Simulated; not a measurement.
Reactions of `CN(C)BO`.

Program: an electronic-structure code. Geometries: PBE0-D4/def2-TZVP. ΔE: electronic, gas phase. CBS: MP2 limit from def2 TZ/QZ plus the TZ coupled-cluster correction, frozen cores. This one scheme is used for every species, atoms too. For atomizations the MP2-based limit and the directly extrapolated one differ by several kJ/mol either way, and by 10 to 25 for some Ge, Se and Sn compounds, so smaller differences from it don't rank the levels. Functionals use def2-TZVPP. Open shells (•) are unrestricted, without spin–orbit coupling. Spin–orbit coupling would lower the free atoms: a little for B, C, O. For Ge outer-core shells are correlated without core-valence functions, so the limit isn't a true one: a few kJ/mol of doubt a bond, and 10 to 20 or more in all where bonds break to atoms. Scalar relativity is left out up to krypton. Each species was taken in one conformer, which may not be the lowest.

```json
{"reaction": "`CN(C)BO` → B• + 2 C• + 8 H• + N• + O•", "B2PLYP (kcal/mol)": "1214.8", "PBE-D4 (kcal/mol)": "1249.1", "CCSD/CBS(def2) (kcal/mol)": "1205.9", "ωB97M-V (kcal/mol)": "1228.9", "CCSD(T)/CBS(def2) (kcal/mol)": "1221.9"}
{"reaction": "`CN(C)BO` → `CN(C)[B]O`• + H•", "B2PLYP (kcal/mol)": "114.4", "PBE-D4 (kcal/mol)": "109.9", "CCSD/CBS(def2) (kcal/mol)": "116.4", "ωB97M-V (kcal/mol)": "117.5", "CCSD(T)/CBS(def2) (kcal/mol)": "116.7"}
{"reaction": "`CN(C)BO` → `CBOCN`", "B2PLYP (kcal/mol)": "26.9", "PBE-D4 (kcal/mol)": "26.6", "CCSD/CBS(def2) (kcal/mol)": "27.1", "ωB97M-V (kcal/mol)": "26.5", "CCSD(T)/CBS(def2) (kcal/mol)": "27.3"}
{"reaction": "`CN(C)BO` → `CBNCO`", "B2PLYP (kcal/mol)": "25.4", "PBE-D4 (kcal/mol)": "23.8", "CCSD/CBS(def2) (kcal/mol)": "25.3", "ωB97M-V (kcal/mol)": "24.8", "CCSD(T)/CBS(def2) (kcal/mol)": "25.4"}
{"reaction": "`CN(C)BO` + `C[C]1(F)[CH2][GeH2]1` → `CBN(C)C` + `O[C]1(F)[CH2][GeH2]1`", "B2PLYP (kcal/mol)": "33.0", "PBE-D4 (kcal/mol)": "29.8", "CCSD/CBS(def2) (kcal/mol)": "34.1", "ωB97M-V (kcal/mol)": "32.3", "CCSD(T)/CBS(def2) (kcal/mol)": "33.6"}
{"reaction": "`CN(C)BO` + NH₃ → `CN(C)BN` + H₂O", "B2PLYP (kcal/mol)": "7.8", "PBE-D4 (kcal/mol)": "6.7", "CCSD/CBS(def2) (kcal/mol)": "6.9", "ωB97M-V (kcal/mol)": "7.3", "CCSD(T)/CBS(def2) (kcal/mol)": "6.8"}
{"reaction": "`CN(C)BO` + H₂S → `CN(C)BS` + H₂O", "B2PLYP (kcal/mol)": "13.8", "PBE-D4 (kcal/mol)": "10.8", "CCSD/CBS(def2) (kcal/mol)": "12.7", "ωB97M-V (kcal/mol)": "13.7", "CCSD(T)/CBS(def2) (kcal/mol)": "11.7"}
{"reaction": "`CN(C)BO` + `BNC=C` → `BN(C)C=C` + `CNBO`", "B2PLYP (kcal/mol)": "0.3", "PBE-D4 (kcal/mol)": "0.4", "CCSD/CBS(def2) (kcal/mol)": "0.0", "ωB97M-V (kcal/mol)": "0.2", "CCSD(T)/CBS(def2) (kcal/mol)": "-0.1"}
{"reaction": "`CN(C)BO` → `BNCOC`", "B2PLYP (kcal/mol)": "46.7", "PBE-D4 (kcal/mol)": "46.1", "CCSD/CBS(def2) (kcal/mol)": "47.7", "ωB97M-V (kcal/mol)": "46.8", "CCSD(T)/CBS(def2) (kcal/mol)": "47.7"}
{"reaction": "`CN(C)BO` → `BNC(C)O`", "B2PLYP (kcal/mol)": "32.0", "PBE-D4 (kcal/mol)": "31.0", "CCSD/CBS(def2) (kcal/mol)": "31.4", "ωB97M-V (kcal/mol)": "31.1", "CCSD(T)/CBS(def2) (kcal/mol)": "31.3"}
```

Largest T1 diagnostic: 0.014, for B•.

Wall times of runs on species here (3 to 15 atoms): PBE-D4/def2-TZVPP single point (17 runs), 0.2 to 6 s each on 2 to 4 threads; PBE0-D4/def2-TZVPP single point (17 runs), 0.2 to 7.5 s each on 2 to 4 threads; B97M-V/def2-TZVPP single point (12 runs), 0.55 to 16 s each on 2 to 4 threads; PBE0-D4/def2-TZVP relaxation (17 runs), 0.6 to 88 s each on 2 to 4 threads, plus one NVIDIA H100 GPU for 2 of the runs; PBE0-D4/def2-TZVP vibrational analysis (12 runs), 0.8 s to 3.9 min each on 2 to 4 threads, plus one NVIDIA H100 GPU for 2 of the runs; CCSD(T)/def2-TZVPP single point (17 runs), 0.3 s to 6.5 min each on 2 to 4 threads, plus one NVIDIA H100 GPU for 2 of the runs. They ran on various AMD EPYC, Arm Neoverse and Intel Xeon processors (where recorded). Some hosts and some GPUs were shared, and the program was a development build.
